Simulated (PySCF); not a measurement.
InH2(NCO), CH2InNO.
Geometry (PBE0-D3(BJ)/def2-SVP, Å), atoms numbered from 1 in this order:
```xyz
6
CH2InNO angstrom
In     0.694    1.219    0.003
H      2.388    0.982    0.051
H     -0.349    2.574   -0.033
N     -0.334   -0.550   -0.022
C     -0.915   -1.599   -0.006
O     -1.484   -2.626    0.007
```

Computed with TDDFT B3LYP/def2-SVPD, vertical, gas phase, core orbitals frozen in the response, def2 core potentials past Kr in PySCF 2.14.0, density-fitted response routines. Spin–orbit coupling is left out.

Each state is given a Gaussian of 0.4 eV full width at half maximum, with ε(max) = 2.175×10⁸ f / Δν̃ (Δν̃ the width in cm⁻¹). The cross-section is σ = 3.8235×10⁻²¹ ε cm², given in Mb (10⁻¹⁸ cm²). The width is an assumption, not a result. The curve ends short of the highest state used, and states not computed would add to its high-energy end.

E (eV), σ (Mb) and a bar:
```
     3.58       0.00 
     3.72       0.00 
     3.85       0.00 
     3.99       0.00 
     4.13       0.00 
     4.27       0.06 
     4.40       0.62 #
     4.54       4.41 #####
     4.68      15.77 #################
     4.82      28.60 ##############################
     4.96      26.30 ############################
     5.09      13.24 ##############
     5.23       3.29 ###
     5.37       0.46 
     5.51       0.44 
     5.64       1.92 ##
     5.78       5.27 ######
     5.92       7.64 ########
     6.06       6.12 ######
     6.20       2.94 ###
     6.33       1.21 #
     6.47       0.91 #
     6.61       1.48 ##
     6.75       2.73 ###
```

Question: Where are the band maxima, and which computed states make them?

Answer: 254 nm (4.87 eV), ε about 7800, made up of S2 (100%); 209 nm (5.93 eV), ε about 2000, made up of S4 (87%) and S5 (13%) (ε in L mol⁻¹ cm⁻¹; maxima over ε = 5, shares over 10%). At its high-energy end, 6.75 eV, the curve is still rising (ε about 710, from S6, S7 and S8). The states used: S1 4.18 eV (f 0.0000); S2 4.87 eV (f 0.116); S3 5.67 eV (f 0.0000); S4 5.91 eV (f 0.026); S5 6.09 eV (f 0.0060); S6 6.54 eV (f 0.0023); S7 6.84 eV (f 0.0085); S8 7.03 eV (f 0.0042); S9 7.26 eV (f 0.092); S10 7.35 eV (f 0.017).

Question: Coming from long wavelengths, where does ε first pass 100 L mol⁻¹ cm⁻¹?

Answer: At about 284 nm (4.37 eV), 0.19 eV above S1.

Question: On this curve, what absorbance would a 10⁻⁵ mol/L sample give at 266 nm over a 1 cm path?

Answer: 266 nm is 4.661 eV, where ε is about 3600 L mol⁻¹ cm⁻¹, so A = ε c l ≈ 0.036 (Beer–Lambert, with the gas-phase spectrum and the assumed width).

Question: What would ε be at 4.87 eV, the highest of these maxima, with half the width (0.2 eV)?

Answer: About 15700 L mol⁻¹ cm⁻¹ against 7850, a factor of about 2.00; a lone state at its own centre would give exactly 2.

All these states lie below the vertical ionisation energy of 9.97 eV (ΔSCF).

Time and hardware: the TDDFT B3LYP/def2-SVPD run behind this (6 atoms in its input) took 28 s (wall time) on one thread (processor not recorded).
